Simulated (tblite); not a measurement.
C3HF2N2O2 (doublet state).
Geometry (GFN2-xTB, Å), atoms numbered from 1 in this order:
```xyz
10
C3HF2N2O2 angstrom
F     -2.2752   -0.0702   -1.5036
C     -1.5618   -0.0450   -0.3818
F     -2.2334    0.7082    0.4998
O     -0.3470    0.5487   -0.6764
C      0.6718    0.2017    0.0916
N      0.6918   -0.6945    1.0362
C      1.9711   -0.6158    1.4294
N      2.7097    0.2302    0.8190
O      1.8385    0.8052   -0.1074
H     -1.4566   -1.0639    0.0283
```

The geometry is computed with GFN2-xTB (gas phase). This method treats the open shell by occupation alone, without spin polarisation.

Take the most abundant isotopes and a rigid rotor. The values belong to one conformer with, in the numbering `[F:1][CH:2]([F:3])[O:4][c:5]1[n:6][c:7][n:8][o:9]1`, F1–C2–O4–C5 -153°, C2–O4–C5–N6 5°.

Problem. Give the principal moments of inertia and the rotational constants in GHz.

Solution. Ia = 97.28, Ib = 515.75, Ic = 552.70 u·Å²; 505379 MHz·u·Å²/I gives 5195, 979.9 and 914.4 MHz, that is A = 5.1953, B = 0.9799, C = 0.9144 GHz.

Problem. Classify the top.

Solution. A near-prolate asymmetric top; Ray's κ = -0.969.

Problem. What does the inertial defect say?

Solution. Not planar: Δ = Ic − Ia − Ib = -60.33 u·Å². For a rigid frame Δ = −2 Σ m c², so Σ m c² = 30.17 u·Å² lies off the ab plane: 1.11 from hydrogen and 29.05 from heavier atoms. The atom farthest from that plane is 1.05 Å away.

Problem. Give the other two planar moments, Paa and Pbb, and the rms extents of the mass along the axes.

Solution. Paa = Σ m a² = (Ib + Ic − Ia)/2 = 485.58 and Pbb = Σ m b² = (Ia + Ic − Ib)/2 = 67.11 u·Å². With the mass M = 135.00 u, the rms extents √(P/M) along a, b and c are 1.90, 0.71, 0.47 Å.

Problem. Estimate the classical rotational partition function at 200 K, 298.15 K and 500 K.

Solution. Point group C1, symmetry number σ = 1; q = (√π/σ)·√((kT/h)³/(ABC)), k/h = 20836.6 MHz/K: 221000 at 200 K, 402000 at 298.15 K, 874000 at 500 K.

For this open shell read J as N, the rotation without spin; fine and hyperfine splittings come on top. Its GFN2-xTB frequencies are all real (lowest 29 cm⁻¹). Zero-point vibration and centrifugal distortion are left out.

Wall-clock times with 10 atoms in the input: GFN2-xTB geometry optimisation, 0.15 s; GFN2-xTB harmonic vibrations run, 0.15 s. They ran on one thread of AMD EPYC 9R45. The times give a sense of scale, and aren't a controlled comparison. The hosts were shared, so the times are rough.
